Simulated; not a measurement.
One change: `[CH3][In]([F])[c]1ccccc1` becomes `[Cu][c]1ccccc1`.

PBE0-D4/def2-TZVP geometries, multiplicity 1. Each molecule was computed in one conformer, which needn't be the lowest.

Elements past krypton have def2 core potentials. Scalar relativity is left out up to krypton.

```json
{"property": "size of the dipole moment (B3LYP/def2-TZVPP) / D", "`[CH3][In]([F])[c]1ccccc1`": "3.57"}
{"property": "HOMO–LUMO gap (B3LYP/def2-TZVPP) / eV", "`[CH3][In]([F])[c]1ccccc1`": "5.62"}
{"property": "HOMO energy (PBE0/def2-TZVPP) / eV", "`[CH3][In]([F])[c]1ccccc1`": "-7.46"}
{"property": "HOMO energy (PBE/def2-TZVPP) / eV", "`[CH3][In]([F])[c]1ccccc1`": "-6.49"}
{"property": "HOMO energy (ωB97M-V/def2-TZVPP) / eV", "`[CH3][In]([F])[c]1ccccc1`": "-9.54"}
{"property": "HOMO–LUMO gap (ωB97M-V/def2-TZVPP) / eV", "`[CH3][In]([F])[c]1ccccc1`": "9.73"}
```

Q: Give the same properties after the change, and the shifts. (An estimate is asked.)

A: Computed: 
| property | `[Cu][c]1ccccc1` | shift |
| --- | --- | --- |
| size of the dipole moment (B3LYP/def2-TZVPP) / D | 2.23 | -1.34 |
| HOMO–LUMO gap (B3LYP/def2-TZVPP) / eV | 3.96 | -1.66 |
| HOMO energy (PBE0/def2-TZVPP) / eV | -6.40 | 1.06 |
| HOMO energy (PBE/def2-TZVPP) / eV | -5.29 | 1.20 |
| HOMO energy (ωB97M-V/def2-TZVPP) / eV | -8.69 | 0.85 |
| HOMO–LUMO gap (ωB97M-V/def2-TZVPP) / eV | 8.19 | -1.54 |

With PBE0 the HOMO rises by 1.06 eV and the LUMO falls by 0.61 eV, so the gap narrows by about 1.67 eV. PBE moves the HOMO by 1.20 eV and ωB97M-V by 0.85 eV. Dipoles are sizes alone; their direction can turn.

B3LYP here is the variant with VWN-RPA as its local correlation; programs differ in this.

Positive LUMOs are unbound, so they and the gaps depend on the basis.

Wall times of runs on species here (12 to 17 atoms): PBE0-D4/def2-TZVPP single point (2 runs), 3.8 to 11 s each; B97M-V/def2-TZVPP single point (2 runs), 4.6 to 16 s each; wB97M-V/def2-TZVPP single point (2 runs), 13 to 19 s each; PBE0-D4/def2-TZVP relaxation (2 runs), 23 to 50 s each; PBE0-D4/def2-TZVP vibrational analysis, 3.6 min. They ran on one NVIDIA H100 GPU, with 2 threads of AMD EPYC 7R13. The hosts and some GPUs were shared with other jobs. The program was a development build.
